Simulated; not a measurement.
Born–Oppenheimer molecular dynamics of CH₅ClGe (8 atoms, charge 0, multiplicity 1). It starts at the highest image of a converged band. Of that band: Neighbouring images differ by up to 1.3 eV, so the band resolves the path poorly. A vibrational analysis at the climbing image gives one clearly imaginary mode, 1420i cm⁻¹: a first-order saddle point.

These are results of RHF/def2-SVP, not measurements.

```json
{
  "ensemble": "NVE (velocity Verlet)",
  "time step": "0.5 fs",
  "steps asked": "200",
  "starting velocities drawn for": "300 K",
  "seed": "3844"
}
```

Frames 0.5 fs apart, positions in Å, forces in eV/Å.

Velocities at 65 fs (Å/ps):

```
Ge -3.15 1.66 -5.16
Cl 7.63 -2.66 10.77
H -61.33 -1.75 -47.82
H -19.03 4.02 -20.77
C 2.18 -4.83 1.13
H 17.89 6.30 17.76
H -4.49 25.62 14.82
H -0.33 -2.53 15.64
```

```xyz
8
Properties=species:S:1:pos:R:3:forces:R:3 time_fs=65 energy_less_start_eV=-0.719 T=1229
Ge 0.014 0.167 -0.743 -0.20 0.33 0.09
Cl 1.677 -0.335 2.091 1.03 0.74 -1.43
H 1.070 -0.818 3.042 -1.00 -0.73 1.40
H -0.959 1.025 0.183 0.03 -0.06 -0.07
C -0.836 -1.624 -0.443 1.42 0.76 -0.57
H -1.050 -1.764 0.595 -0.65 -0.25 0.64
H -1.683 -1.739 -1.110 -0.35 -0.24 0.07
H -0.024 -2.288 -0.727 -0.29 -0.56 -0.13
8
Properties=species:S:1:pos:R:3:forces:R:3 time_fs=65.5 energy_less_start_eV=-0.715 T=1223
Ge 0.013 0.168 -0.745 -0.19 0.32 0.09
Cl 1.681 -0.337 2.096 1.14 0.79 -1.49
H 1.038 -0.820 3.019 -1.11 -0.78 1.46
H -0.969 1.027 0.173 0.04 -0.07 -0.07
C -0.835 -1.627 -0.442 1.40 0.89 -0.15
H -1.042 -1.761 0.605 -0.63 -0.21 0.37
H -1.686 -1.726 -1.102 -0.42 -0.31 0.01
H -0.024 -2.290 -0.719 -0.23 -0.63 -0.23
8
Properties=species:S:1:pos:R:3:forces:R:3 time_fs=66 energy_less_start_eV=-0.721 T=1231
Ge 0.011 0.169 -0.748 -0.17 0.31 0.09
Cl 1.685 -0.338 2.101 1.08 0.72 -1.32
H 1.003 -0.824 3.001 -1.06 -0.71 1.29
H -0.978 1.028 0.162 0.04 -0.09 -0.07
C -0.834 -1.629 -0.442 1.34 1.00 0.27
H -1.035 -1.759 0.615 -0.59 -0.17 0.07
H -1.689 -1.714 -1.095 -0.44 -0.37 -0.02
H -0.025 -2.294 -0.712 -0.19 -0.70 -0.31
8
Properties=species:S:1:pos:R:3:forces:R:3 time_fs=66.5 energy_less_start_eV=-0.736 T=1249
Ge 0.010 0.170 -0.750 -0.15 0.29 0.09
Cl 1.689 -0.339 2.107 0.85 0.55 -0.97
H 0.966 -0.829 2.985 -0.85 -0.53 0.94
H -0.988 1.030 0.152 0.04 -0.10 -0.06
C -0.832 -1.631 -0.441 1.24 1.08 0.66
H -1.030 -1.757 0.626 -0.55 -0.12 -0.24
H -1.694 -1.703 -1.087 -0.43 -0.43 -0.03
H -0.027 -2.299 -0.706 -0.17 -0.73 -0.38
8
Properties=species:S:1:pos:R:3:forces:R:3 time_fs=67 energy_less_start_eV=-0.750 T=1267
Ge 0.008 0.171 -0.753 -0.13 0.27 0.08
Cl 1.693 -0.340 2.111 0.49 0.30 -0.52
H 0.927 -0.836 2.972 -0.49 -0.28 0.49
H -0.997 1.031 0.141 0.04 -0.11 -0.06
C -0.830 -1.633 -0.440 1.12 1.12 0.97
H -1.026 -1.755 0.636 -0.50 -0.08 -0.52
H -1.700 -1.694 -1.080 -0.37 -0.47 0.00
H -0.029 -2.306 -0.700 -0.17 -0.74 -0.44
8
Properties=species:S:1:pos:R:3:forces:R:3 time_fs=67.5 energy_less_start_eV=-0.756 T=1275
Ge 0.006 0.172 -0.755 -0.10 0.24 0.07
Cl 1.697 -0.341 2.117 0.05 0.02 -0.05
H 0.887 -0.843 2.959 -0.06 -0.01 0.01
H -1.006 1.032 0.130 0.04 -0.12 -0.06
C -0.828 -1.634 -0.440 0.98 1.13 1.19
H -1.023 -1.754 0.645 -0.45 -0.05 -0.75
H -1.706 -1.685 -1.073 -0.27 -0.50 0.04
H -0.031 -2.314 -0.696 -0.19 -0.72 -0.47
8
Properties=species:S:1:pos:R:3:forces:R:3 time_fs=68 energy_less_start_eV=-0.752 T=1269
Ge 0.005 0.173 -0.758 -0.07 0.22 0.06
Cl 1.701 -0.343 2.122 -0.42 -0.25 0.39
H 0.847 -0.850 2.947 0.40 0.27 -0.42
H -1.015 1.033 0.118 0.04 -0.13 -0.05
C -0.825 -1.635 -0.438 0.84 1.11 1.32
H -1.022 -1.753 0.652 -0.41 -0.03 -0.91
H -1.714 -1.677 -1.065 -0.14 -0.52 0.10
H -0.034 -2.325 -0.692 -0.24 -0.66 -0.48
8
Properties=species:S:1:pos:R:3:forces:R:3 time_fs=68.5 energy_less_start_eV=-0.737 T=1250
Ge 0.003 0.173 -0.760 -0.05 0.19 0.04
Cl 1.705 -0.344 2.127 -0.87 -0.48 0.75
H 0.807 -0.857 2.934 0.85 0.50 -0.78
H -1.024 1.034 0.107 0.03 -0.14 -0.04
C -0.822 -1.636 -0.437 0.71 1.05 1.35
H -1.021 -1.751 0.657 -0.36 -0.02 -1.01
H -1.721 -1.671 -1.057 0.00 -0.53 0.16
H -0.037 -2.337 -0.690 -0.31 -0.58 -0.47
8
Properties=species:S:1:pos:R:3:forces:R:3 time_fs=69 energy_less_start_eV=-0.716 T=1223
Ge 0.002 0.174 -0.763 -0.02 0.16 0.02
Cl 1.709 -0.345 2.132 -1.27 -0.68 1.01
H 0.770 -0.862 2.919 1.24 0.70 -1.04
H -1.032 1.034 0.096 0.03 -0.14 -0.03
C -0.820 -1.637 -0.435 0.59 0.97 1.29
H -1.021 -1.750 0.659 -0.33 -0.01 -1.03
H -1.729 -1.666 -1.049 0.15 -0.53 0.22
H -0.041 -2.350 -0.689 -0.40 -0.46 -0.45
8
Properties=species:S:1:pos:R:3:forces:R:3 time_fs=69.5 energy_less_start_eV=-0.696 T=1198
Ge 0.000 0.175 -0.766 0.01 0.12 0.00
Cl 1.713 -0.346 2.137 -1.59 -0.82 1.18
H 0.735 -0.866 2.901 1.56 0.84 -1.21
H -1.041 1.034 0.084 0.02 -0.15 -0.01
C -0.817 -1.638 -0.434 0.49 0.87 1.16
H -1.022 -1.749 0.660 -0.29 -0.01 -0.97
H -1.736 -1.662 -1.040 0.29 -0.53 0.27
H -0.046 -2.364 -0.689 -0.48 -0.33 -0.41
8
Properties=species:S:1:pos:R:3:forces:R:3 time_fs=70 energy_less_start_eV=-0.682 T=1180
Ge -0.002 0.176 -0.768 0.04 0.09 -0.03
Cl 1.717 -0.347 2.142 -1.84 -0.91 1.27
H 0.705 -0.868 2.881 1.80 0.93 -1.30
H -1.050 1.033 0.073 0.01 -0.15 0.00
C -0.814 -1.638 -0.431 0.40 0.75 0.96
H -1.024 -1.748 0.657 -0.26 -0.02 -0.85
H -1.743 -1.659 -1.031 0.41 -0.51 0.30
H -0.052 -2.380 -0.691 -0.56 -0.18 -0.37
8
Properties=species:S:1:pos:R:3:forces:R:3 time_fs=70.5 energy_less_start_eV=-0.678 T=1175
Ge -0.003 0.177 -0.771 0.07 0.05 -0.05
Cl 1.720 -0.349 2.148 -2.01 -0.96 1.29
H 0.678 -0.867 2.857 1.97 0.98 -1.31
H -1.058 1.032 0.061 0.00 -0.15 0.02
C -0.811 -1.639 -0.429 0.34 0.63 0.71
H -1.026 -1.747 0.653 -0.24 -0.04 -0.65
H -1.748 -1.658 -1.021 0.50 -0.49 0.31
H -0.060 -2.395 -0.692 -0.63 -0.03 -0.31
```

Of the whole run (100 fs, mean temperature of the second half 1080 K): The conserved energy stayed within 0.2 meV per atom of its start (net change -0.093 meV per atom), so the integration is sound. The kinetic energy rose, since the run started high on the potential surface and went downhill. It ends in pieces (CH4Ge + ClH), so much of that is their flight and rotation, not heat. A run of 0.1 ps of so small a system gives no equilibrium averages. The orbitals stay closed-shell, which can raise the energy where a bond breaks towards radicals; this wasn't checked here.

Run time: 2.8 min on 1 thread of AMD EPYC 9R45 96-Core Processor (Zen 5), on a shared host, peak memory 0.19 GiB.
